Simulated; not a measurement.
At I, configuration [Hg] 6p5.

Calculated with a radial shooting solver on a logarithmic mesh with Libxc functionals: scalar-relativistic Kohn-Sham, PBE, spin-polarised, spherical densities, point nucleus; open shells are filled with parallel spins first (spin-orbit coupling, left out, can overturn this in heavy ions).

Energy parts (eV):
part                       energy
total                  -622268.12
kinetic                 711421.15
electron-nucleus      -1559745.27
Hartree                 237243.58
exchange-correlation    -11187.57

Orbitals (lengths in bohr, moments of r in powers of bohr):
orbital  occ.  eigenvalue (eV)   <1/r>       <r^4>      <r>
1s up       1        -95944.83   107.4   2.946e-07  0.01528
1s down     1        -95944.82   107.4   2.946e-07  0.01528
2s up       1        -17393.49   25.25  0.00004188  0.06428
2s down     1        -17393.49   25.25  0.00004188  0.06428
2p up       3        -14787.45   21.86  0.00003570  0.05883
2p down     3        -14787.43   21.86  0.00003570  0.05883
3s up       1        -4243.789   9.346    0.001493   0.1659
3s down     1        -4243.779   9.346    0.001493   0.1659
3p up       3        -3504.731   8.373    0.001698   0.1685
3p down     3        -3504.720   8.373    0.001698   0.1685
3d up       5        -2786.954   7.833    0.001304   0.1528
3d down     5        -2786.943   7.833    0.001304   0.1528
4s up       1        -999.5447   4.043     0.03179   0.3632
4s down     1        -999.5274   4.043     0.03179   0.3632
4p up       3        -757.6056   3.612     0.04309   0.3884
4p down     3        -757.5872   3.612     0.04309   0.3884
4d up       5        -488.6777   3.255     0.05655   0.4064
4d down     5        -488.6569   3.255     0.05655   0.4064
4f up       7        -194.4827   2.883     0.08090   0.4178
4f down     7        -194.4594   2.883     0.08088   0.4177
5s up       1        -186.5304   1.742      0.6886   0.7885
5s down     1        -186.4804   1.742      0.6884   0.7885
5p up       3        -116.8328   1.498       1.189   0.8951
5p down     3        -116.7852   1.498       1.186   0.8949
5d up       5         -39.6569   1.169       3.423    1.124
5d down     5         -39.5514   1.171       3.379    1.121
6s up       1         -19.6119  0.6598       28.21    1.956
6s down     1         -19.0917  0.6629       28.04    1.950
6p up       3          -6.9358  0.4850       104.5    2.625
6p down     2          -6.3523  0.4827       110.8    2.647

The highest occupied level is 6p down at -6.352 eV. Spin moment in Bohr magnetons: 1. The density falls to 0.001 e/bohr^3 at r = 4.66 bohr. For comparison, the ionisation energy in NIST's Atomic Spectra Database is 9.318 eV (measured). In exact Kohn-Sham theory the highest level is minus the ionisation energy, but local and semilocal functionals leave it too shallow, through self-interaction and a potential that decays too fast; potentials with the right tail come closer. Summed over all electrons, <r^2> = 76.48 bohr^2, which gives a Langevin (diamagnetic) susceptibility term of -60.6 x 10^-6 cm^3/mol.

Run on one thread of a shared host, so times are rough (Arm Neoverse V2): 0.33 s of CPU time, 0.33 s wall, 14 iterations on 2728 mesh points.
